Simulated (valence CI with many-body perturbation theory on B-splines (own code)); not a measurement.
E1 transitions of Hs5+

Computed by relativistic CI+MBPT: three valence electrons over a frozen Dirac-Fock core [Rn] 5f14, a basis of 7 s, 7 p, 8 d, 6 f, 4 g, 1 h functions for each j, with the one-electron correlation potential Σ1 (screened to all orders), the two-electron term Σ2, the three-electron term Σ3, Breit, model QED; selected single and double excitations, second order for the rest, scaled by the run's own slope (own B-spline code, finite nucleus).

No measured levels were compared; by estimate terms of the open shell hold to 2 to 4 % of their energy, and close levels can change places; different configurations can be misplaced against each other by 1,000 to 8,000 cm⁻¹. The list stops below the first excitations out of the core.

Lines 201 to 250 of 600 in falling wavelength, among levels below 30.024 eV, chosen from the strongest by gf and those to the six lowest levels. Wavelengths and rates use the calculated energies, so an error of 2000 cm⁻¹ moves a line at 800.7 Å by 1.6 % and its rate by three times that or more. Electric multipoles are in the length gauge, E1 and E2 with the static RPA response of the core. Weak lines are less certain than strong ones. Lines between different terms over intervals too small for the method are left out, as are lines whose strength nearly cancels. Where a level lies close to another of its J and parity, the split of strength between their lines is uncertain. The highest levels of a list are the least certain.

Levels are named by their leading jj configuration (3d3/2^4 stands for four electrons in 3d with j = 3/2), which in mixed levels can hold well under half, so a name can repeat and another be missing. Letters in brackets count levels of one name in rising energy.

| λ vac (Å) | Upper | Lower | A (s⁻¹) | S (a.u.) |
| --- | --- | --- | --- | --- |
| 800.7 | (6d3/2 6d5/2 7p3/2) J=3/2 [c] | (6d3/2 6d5/2 7s) J=3/2 [b] | 2.47e+09 | 2.51e+00 |
| 798.8 | (6d5/2^2 7p3/2) J=7/2 [b] | (6d5/2^2 7s) J=5/2 | 7.20e+07 | 1.45e-01 |
| 798.8 | (6d3/2 7s 7p1/2) J=5/2 | (6d3/2 6d5/2^2) J=7/2 [b] | 2.12e+08 | 3.19e-01 |
| 798.5 | (6d5/2 7s 7p1/2) J=7/2 | (6d3/2 6d5/2 7s) J=9/2 | 2.17e+08 | 4.36e-01 |
| 797.8 | (6d3/2 6d5/2 7p1/2) J=5/2 [a] | (6d3/2^2 6d5/2) J=5/2 [a] | 1.12e+09 | 1.68e+00 |
| 796.6 | (6d3/2 7s 7p1/2) J=3/2 [b] | (6d3/2 6d5/2^2) J=5/2 [b] | 9.69e+08 | 9.67e-01 |
| 796.6 | (6d3/2 6d5/2 7p1/2) J=9/2 | (6d3/2^2 6d5/2) J=9/2 | 1.57e+09 | 3.93e+00 |
| 796.2 | (6d3/2 6d5/2 7p1/2) J=1/2 | (6d3/2^2 6d5/2) J=1/2 | 5.64e+08 | 2.81e-01 |
| 795.1 | (6d3/2 7s 7p1/2) J=3/2 [a] | (6d3/2^2 7s) J=3/2 | 7.11e+08 | 7.05e-01 |
| 794.2 | (6d5/2^2 7p3/2) J=9/2 | (6d5/2^2 7s) J=9/2 | 1.65e+09 | 4.08e+00 |
| 793.4 | (6d3/2 6d5/2 7p1/2) J=3/2 [a] | (6d3/2^2 6d5/2) J=3/2 | 1.78e+08 | 1.75e-01 |
| 792.3 | (6d3/2 6d5/2 7p3/2) J=1/2 [b] | (6d3/2 6d5/2 7s) J=3/2 [b] | 7.76e+08 | 3.81e-01 |
| 791.9 | (6d3/2 7s 7p3/2) J=3/2 [b] | (6d3/2 7s^2) J=3/2 | 2.82e+09 | 2.76e+00 |
| 788.9 | (6d3/2 6d5/2 7p3/2) J=1/2 [a] | (6d3/2 6d5/2 7s) J=3/2 [a] | 1.52e+09 | 7.38e-01 |
| 788.6 | (6d5/2^2 7p1/2) J=3/2 | (6d3/2 6d5/2^2) J=3/2 [a] | 1.37e+09 | 1.33e+00 |
| 785.3 | (6d3/2^2 7p3/2) J=3/2 [a] | (6d3/2 6d5/2^2) J=3/2 [a] | 6.80e+08 | 6.50e-01 |
| 785.1 | (6d3/2 6d5/2 7p1/2) J=9/2 | (6d3/2^2 6d5/2) J=7/2 | 2.35e+08 | 5.62e-01 |
| 784.5 | (6d5/2 7s 7p1/2) J=3/2 | (6d5/2^3) J=5/2 | 5.65e+08 | 5.38e-01 |
| 784.0 | (6d3/2 6d5/2 7p3/2) J=5/2 [b] | (6d3/2 6d5/2^2) J=3/2 [b] | 1.72e+08 | 2.45e-01 |
| 783.0 | (6d5/2^2 7p3/2) J=3/2 [a] | (6d5/2^2 7s) J=5/2 | 2.00e+08 | 1.89e-01 |
| 782.4 | (6d3/2 6d5/2 7p3/2) J=7/2 [b] | (6d3/2 6d5/2 7s) J=5/2 [a] | 5.62e+08 | 1.06e+00 |
| 782.2 | (6d3/2 6d5/2 7p1/2) J=5/2 [b] | (6d3/2^2 6d5/2) J=7/2 | 1.44e+09 | 2.04e+00 |
| 782.1 | (6d5/2^2 7p1/2) J=3/2 | (6d3/2^2 7s) J=5/2 | 8.05e+08 | 7.60e-01 |
| 782.0 | (6d5/2^2 7p1/2) J=7/2 | (6d3/2 6d5/2^2) J=9/2 | 7.31e+08 | 1.38e+00 |
| 780.9 | (6d5/2^2 7p3/2) J=11/2 | (6d5/2^2 7s) J=9/2 | 4.27e+09 | 1.21e+01 |
| 779.6 | (6d3/2 6d5/2 7p3/2) J=11/2 | (6d3/2 6d5/2 7s) J=9/2 | 4.03e+09 | 1.13e+01 |
| 779.6 | (6d5/2^2 7p3/2) J=3/2 [b] | (6d3/2 7s^2) J=3/2 | 3.12e+08 | 2.92e-01 |
| 779.0 | (6d5/2 7s 7p1/2) J=7/2 | (6d3/2 6d5/2 7s) J=5/2 [a] | 2.39e+08 | 4.47e-01 |
| 778.9 | (6d3/2 6d5/2 7p3/2) J=5/2 [e] | (6d5/2^3) J=5/2 | 1.16e+08 | 1.63e-01 |
| 778.7 | (6d3/2^2 7p3/2) J=3/2 [a] | (6d3/2^2 7s) J=5/2 | 6.19e+08 | 5.77e-01 |
| 778.6 | (6d3/2 6d5/2 7p3/2) J=5/2 [e] | (6d3/2 6d5/2 7s) J=7/2 [b] | 4.37e+09 | 6.11e+00 |
| 778.1 | (6d3/2 6d5/2 7p1/2) J=1/2 | (6d3/2^2 6d5/2) J=3/2 | 1.89e+09 | 8.80e-01 |
| 777.3 | (6d3/2^2 7p3/2) J=5/2 | (6d3/2 6d5/2^2) J=3/2 [a] | 1.40e+08 | 1.95e-01 |
| 777.2 | (6d3/2 6d5/2 7p3/2) J=5/2 [b] | (6d3/2 6d5/2 7s) J=5/2 [b] | 2.28e+08 | 3.17e-01 |
| 776.9 | (6d5/2 7s 7p1/2) J=5/2 | (6d3/2 6d5/2 7s) J=7/2 [a] | 2.62e+08 | 3.64e-01 |
| 776.8 | (6d5/2 7s 7p1/2) J=3/2 | (6d3/2 6d5/2 7s) J=3/2 [b] | 1.41e+09 | 1.30e+00 |
| 776.3 | (6d3/2 6d5/2 7p1/2) J=7/2 [b] | (6d3/2^2 6d5/2) J=9/2 | 1.19e+09 | 2.20e+00 |
| 775.1 | (6d3/2^2 7p3/2) J=3/2 [b] | (6d3/2^2 7s) J=1/2 | 3.65e+09 | 3.35e+00 |
| 775.1 | (6d3/2 6d5/2 7p3/2) J=9/2 [a] | (6d3/2 6d5/2 7s) J=7/2 [a] | 3.82e+09 | 8.78e+00 |
| 773.6 | (6d3/2 6d5/2 7p3/2) J=7/2 [a] | (6d3/2 6d5/2 7s) J=7/2 [a] | 8.24e+08 | 1.51e+00 |
| 772.9 | (6d3/2 6d5/2 7p3/2) J=3/2 [b] | (6d3/2 6d5/2 7s) J=3/2 [a] | 1.58e+09 | 1.44e+00 |
| 771.4 | (6d3/2 6d5/2 7p3/2) J=5/2 [e] | (6d3/2 6d5/2 7s) J=3/2 [b] | 3.17e+08 | 4.31e-01 |
| 770.9 | (6d3/2^2 7p3/2) J=5/2 | (6d3/2^2 7s) J=5/2 | 1.40e+09 | 1.90e+00 |
| 770.8 | (6d5/2^2 7p1/2) J=9/2 | (6d3/2 6d5/2^2) J=9/2 | 9.24e+08 | 2.09e+00 |
| 770.3 | (6d3/2 6d5/2 7p1/2) J=5/2 [b] | (6d3/2^2 6d5/2) J=3/2 | 4.05e+07 | 5.48e-02 |
| 770.3 | (6d3/2 6d5/2 7p3/2) J=9/2 [b] | (6d3/2 6d5/2 7s) J=9/2 | 1.91e+09 | 4.31e+00 |
| 769.8 | (6d5/2^2 7p1/2) J=3/2 | (6d3/2 6d5/2^2) J=1/2 | 7.04e+08 | 6.34e-01 |
| 768.6 | (6d3/2^2 7p3/2) J=7/2 | (6d3/2^2 7s) J=5/2 | 2.93e+09 | 5.26e+00 |
| 767.9 | (6d3/2 6d5/2 7p3/2) J=5/2 [d] | (6d3/2 6d5/2^2) J=3/2 [b] | 1.65e+08 | 2.21e-01 |
| 766.8 | (6d5/2^2 7p3/2) J=7/2 [b] | (6d5/2^2 7s) J=9/2 | 1.62e+09 | 2.88e+00 |

Timing: the calculation behind this took 1.7 min on one thread of Intel Xeon at 2.3 GHz. The host was shared, so the time is rough.
